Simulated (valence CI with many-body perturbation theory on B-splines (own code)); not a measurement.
# Which ion has this spectrum?

A relativistic CI+MBPT calculation for an atom or ion with 40 electrons gives these levels (cm⁻¹):

```csv
J,Parity,E,g
0,even,0,
1,even,312835,1.49
4,even,363529,1.06
2,even,374183,1.19
3,even,386430,1.11
0,even,660936,
2,even,661024,1.31
4,even,675218,1.14
3,even,680148,1.19
5,even,698105,1.08
6,even,712653,1.07
1,even,715329,1.05
3,even,727278,1.06
4,even,732553,1.03
```

The energies are calculated, and their last digits are not significant.

(1) Which is it?
A. Ac49+
B. Rn46+
C. Th50+
D. Fr47+

Results:

(1) D. Fr47+, ground level (4d3/2^4) J=0.

Timing: the calculation behind this took 83 s of wall time on one thread of Intel Xeon at 2.3 GHz. The host was shared with other jobs.
